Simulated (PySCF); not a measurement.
PySCF input (M06-2X/def2-TZVPD):

```python
from pyscf import gto, scf, dft

mol = gto.M(
    atom='''
    Li   -0.00000000   -0.00000000   -1.81701305
    Cl    0.00000000    0.00000000    0.32064936
    ''',
    basis='def2-tzvpd',
    charge=-1,
    spin=1,
    symmetry='C2v',
    verbose=4,
)

mf = dft.UKS(mol, xc='m062x').density_fit(auxbasis='def2-universal-jkfit')
mf.grids.level = 4
mf.conv_tol = 1e-9
mf.max_cycle = 100
mf.max_memory = 1500
mf.kernel()
if not mf.converged:
    mf = mf.newton()
    mf.kernel(mf.make_rdm1())
mf.analyze()
```

Output:

```
PySCF version 2.14.0

[INPUT] verbose = 4
[INPUT] num. atoms = 2
[INPUT] num. electrons = 21
[INPUT] charge = -1
[INPUT] spin (= nelec alpha-beta = 2S) = 1
[INPUT] symmetry C2v subgroup None
[INPUT] Mole.unit = angstrom
[INPUT] Symbol           X                Y                Z      unit          X                Y                Z       unit  Magmom
[INPUT]  1 Li     0.000000000000   0.000000000000  -1.817013050000 AA    0.000000000000   0.000000000000  -3.433657029261 Bohr   0.0
[INPUT]  2 Cl     0.000000000000   0.000000000000   0.320649360000 AA    0.000000000000   0.000000000000   0.605939472417 Bohr   0.0

nuclear repulsion = 12.625023310823
point group symmetry = Coov, use subgroup C2v
symmetry origin: [ 0.00000000e+00  0.00000000e+00 -2.83458919e-09]
symmetry axis x: [1. 0. 0.]
symmetry axis y: [0. 1. 0.]
symmetry axis z: [0. 0. 1.]
num. orbitals of irrep A1 = 29
num. orbitals of irrep A2 = 4
num. orbitals of irrep B1 = 15
num. orbitals of irrep B2 = 15
number of shells = 25
number of NR pGTOs = 95
number of NR cGTOs = 63
basis = def2-tzvpd
ecp = {}

******** <class 'pyscf.df.df_jk.DFSymAdaptedUKS'> ********
method = DFSymAdaptedUKS
initial guess = minao
damping factor = 0
level_shift factor = 0
DIIS = <class 'pyscf.scf.diis.CDIIS'>
diis_start_cycle = 1
diis_space = 8
diis_damp = 0
SCF conv_tol = 1e-09
SCF conv_tol_grad = None
SCF max_cycles = 100
direct_scf = False
number electrons alpha = 11  beta = 10
XC library pyscf.dft.libxc version 7.1.2
    S. Lehtola, C. Steigemann, M. J. T. Oliveira, and M. A. L. Marques,  SoftwareX 7, 1–5 (2018)
XC functionals = m062x
    Y. Zhao and D. G. Truhlar,  Theor. Chem. Acc. 120, 215 (2008)
    Y. Zhao and D. G. Truhlar,  Theor. Chem. Acc. 120, 215 (2008)
radial grids:
    Treutler-Ahlrichs [JCP 102, 346 (1995); DOI:10.1063/1.469408] (M4) radial grids

becke partition: Becke, JCP 88, 2547 (1988); DOI:10.1063/1.454033
pruning grids: <function nwchem_prune>
grids dens level: 4
symmetrized grids: C2v
atomic radii adjust function: <function treutler_atomic_radii_adjust>
small_rho_cutoff = 0
Freeze 0 electrons in irreps []
    21 free electrons in irreps A1 A2 B1 B2
Set gradient conv threshold to 3.16228e-05
[...]
beta  HOMO (B2) = -0.165688412809583  LUMO (A1) = 0.100517386913278
  HOMO = 0.0180586596491  LUMO = 0.100517386913  gap/eV = 2.24382
Extra cycle  E= -467.810957015662  delta_E= -2.66e-11  |g|= 1.32e-06  |ddm|= 4.07e-05
converged SCF energy = -467.810957015662  <S^2> = 0.75042362  2S+1 = 2.0004236
**** SCF Summaries ****
Total Energy =                        -467.810957015661700
Nuclear Repulsion Energy =              12.625023310822964
One-electron Energy =                 -675.396412720591798
Two-electron Energy =                  194.960432394107158
Two-electron Coulomb Energy =          225.258570035594033
DFT Exchange-Correlation Energy =      -30.298137641486882
HOMO-LUMO gap [eV] =                     2.243816258304138
Wave-function symmetry = A1
alpha occupancy for each irrep:     A1   A2   B1   B2
                                     7    0    2    2
beta  occupancy for each irrep:     A1   A2   B1   B2
                                     6    0    2    2
**** MO energy ****
alpha MO #1 (A1 #1), energy= -102.395432583753 occ= 1
alpha MO #2 (A1 #2), energy= -9.55856726771529 occ= 1
alpha MO #3 (A1 #3), energy= -7.27765812405348 occ= 1
alpha MO #4 (B1 #1), energy= -7.27729935557361 occ= 1
alpha MO #5 (B2 #1), energy= -7.27729935557361 occ= 1
alpha MO #6 (A1 #4), energy= -1.99098207102383 occ= 1
alpha MO #7 (A1 #5), energy= -0.659453234783523 occ= 1
alpha MO #8 (A1 #6), energy= -0.187505198599066 occ= 1
alpha MO #9 (B1 #2), energy= -0.166319215680424 occ= 1
alpha MO #10 (B2 #2), energy= -0.166319215680423 occ= 1
alpha MO #11 (A1 #7), energy= 0.0180586596490748 occ= 1
alpha MO #12 (B1 #3), energy= 0.125475948187459 occ= 0
alpha MO #13 (B2 #3), energy= 0.125475948187461 occ= 0
alpha MO #14 (A1 #8), energy= 0.13618176694397 occ= 0
alpha MO #15 (A1 #9), energy= 0.172022307854117 occ= 0
alpha MO #16 (B1 #4), energy= 0.210993406980997 occ= 0
alpha MO #17 (B2 #4), energy= 0.210993406981002 occ= 0
alpha MO #18 (A1 #10), energy= 0.225730433723168 occ= 0
alpha MO #19 (B1 #5), energy= 0.225743418250367 occ= 0
alpha MO #20 (B2 #5), energy= 0.225743418250369 occ= 0
alpha MO #21 (A1 #11), energy= 0.310307536354987 occ= 0
alpha MO #22 (A1 #12), energy= 0.368249694049795 occ= 0
alpha MO #23 (A2 #1), energy= 0.376953880405172 occ= 0
alpha MO #24 (A1 #13), energy= 0.376954337305756 occ= 0
alpha MO #25 (B1 #6), energy= 0.412207406826697 occ= 0
alpha MO #26 (B2 #6), energy= 0.412207406826701 occ= 0
alpha MO #27 (A1 #14), energy= 0.431761996304957 occ= 0
alpha MO #28 (B1 #7), energy= 0.693687377362325 occ= 0
alpha MO #29 (B2 #7), energy= 0.693687377362327 occ= 0
alpha MO #30 (A1 #15), energy= 0.701753268144905 occ= 0
alpha MO #31 (B1 #8), energy= 0.73932039798439 occ= 0
alpha MO #32 (B2 #8), energy= 0.739320397984391 occ= 0
alpha MO #33 (A2 #2), energy= 0.85251135690522 occ= 0
alpha MO #34 (A1 #16), energy= 0.852514923821795 occ= 0
alpha MO #35 (B1 #9), energy= 0.869996326909904 occ= 0
alpha MO #36 (B2 #9), energy= 0.869996326909906 occ= 0
alpha MO #37 (A1 #17), energy= 0.871229050535339 occ= 0
alpha MO #38 (A1 #18), energy= 0.994523237759545 occ= 0
alpha MO #39 (A1 #19), energy= 1.19802630245979 occ= 0
alpha MO #40 (A1 #20), energy= 1.63969200491669 occ= 0
alpha MO #41 (A1 #21), energy= 2.16714945472002 occ= 0
alpha MO #42 (A2 #3), energy= 2.16716003585657 occ= 0
alpha MO #43 (B1 #10), energy= 2.18434185654023 occ= 0
alpha MO #44 (B2 #10), energy= 2.18434185654022 occ= 0
alpha MO #45 (A1 #22), energy= 2.23834343680345 occ= 0
alpha MO #46 (A2 #4), energy= 2.34392540873844 occ= 0
alpha MO #47 (A1 #23), energy= 2.34393718665794 occ= 0
alpha MO #48 (B1 #11), energy= 2.34711532448535 occ= 0
alpha MO #49 (B2 #11), energy= 2.34711532448535 occ= 0
alpha MO #50 (B1 #12), energy= 2.35123273916889 occ= 0
alpha MO #51 (B2 #12), energy= 2.35123273916889 occ= 0
alpha MO #52 (A1 #24), energy= 2.51724254041634 occ= 0
alpha MO #53 (B1 #13), energy= 2.52597900732136 occ= 0
alpha MO #54 (B2 #13), energy= 2.52597900732136 occ= 0
alpha MO #55 (A1 #25), energy= 2.62921582853695 occ= 0
alpha MO #56 (B1 #14), energy= 6.09956563988182 occ= 0
alpha MO #57 (B2 #14), energy= 6.09956563988182 occ= 0
alpha MO #58 (A1 #26), energy= 6.26082430777093 occ= 0
alpha MO #59 (B1 #15), energy= 11.0706211864204 occ= 0
alpha MO #60 (B2 #15), energy= 11.0706211864204 occ= 0
alpha MO #61 (A1 #27), energy= 11.151279904905 occ= 0
alpha MO #62 (A1 #28), energy= 14.1792761990784 occ= 0
alpha MO #63 (A1 #29), energy= 25.078086037998 occ= 0
beta  MO #1 (A1 #1), energy= -102.395076060482 occ= 1
beta  MO #2 (A1 #2), energy= -9.55838859651903 occ= 1
beta  MO #3 (A1 #3), energy= -7.27713545296972 occ= 1
beta  MO #4 (B1 #1), energy= -7.27702891942392 occ= 1
beta  MO #5 (B2 #1), energy= -7.2770289194239 occ= 1
beta  MO #6 (A1 #4), energy= -1.98918436988004 occ= 1
beta  MO #7 (A1 #5), energy= -0.657946682534963 occ= 1
beta  MO #8 (A1 #6), energy= -0.186354334397045 occ= 1
beta  MO #9 (B1 #2), energy= -0.165688412809585 occ= 1
beta  MO #10 (B2 #2), energy= -0.165688412809583 occ= 1
beta  MO #11 (A1 #7), energy= 0.100517386913278 occ= 0
beta  MO #12 (B1 #3), energy= 0.14969587458093 occ= 0
beta  MO #13 (B2 #3), energy= 0.149695874580928 occ= 0
beta  MO #14 (A1 #8), energy= 0.156676611360055 occ= 0
beta  MO #15 (B1 #4), energy= 0.187533830852439 occ= 0
beta  MO #16 (B2 #4), energy= 0.187533830852436 occ= 0
beta  MO #17 (A1 #9), energy= 0.215824112268269 occ= 0
beta  MO #18 (B1 #5), energy= 0.278638456746465 occ= 0
beta  MO #19 (B2 #5), energy= 0.278638456746467 occ= 0
beta  MO #20 (A1 #10), energy= 0.329377077878443 occ= 0
beta  MO #21 (A1 #11), energy= 0.336508110769452 occ= 0
beta  MO #22 (A2 #1), energy= 0.371866409939287 occ= 0
beta  MO #23 (A1 #12), energy= 0.371866598345491 occ= 0
beta  MO #24 (B1 #6), energy= 0.402320309143404 occ= 0
beta  MO #25 (B2 #6), energy= 0.402320309143404 occ= 0
beta  MO #26 (A1 #13), energy= 0.41189854894743 occ= 0
beta  MO #27 (A1 #14), energy= 0.456919907050736 occ= 0
beta  MO #28 (B1 #7), energy= 0.6807719048086 occ= 0
beta  MO #29 (B2 #7), energy= 0.680771904808605 occ= 0
beta  MO #30 (A1 #15), energy= 0.704702455067146 occ= 0
beta  MO #31 (B1 #8), energy= 0.726130360172005 occ= 0
beta  MO #32 (B2 #8), energy= 0.726130360172009 occ= 0
beta  MO #33 (A2 #2), energy= 0.851109558644946 occ= 0
beta  MO #34 (A1 #16), energy= 0.851113002431369 occ= 0
beta  MO #35 (B1 #9), energy= 0.871523286918759 occ= 0
beta  MO #36 (B2 #9), energy= 0.871523286918759 occ= 0
beta  MO #37 (A1 #17), energy= 0.876214706492298 occ= 0
beta  MO #38 (A1 #18), energy= 0.985064090604869 occ= 0
beta  MO #39 (A1 #19), energy= 1.2004623102509 occ= 0
```
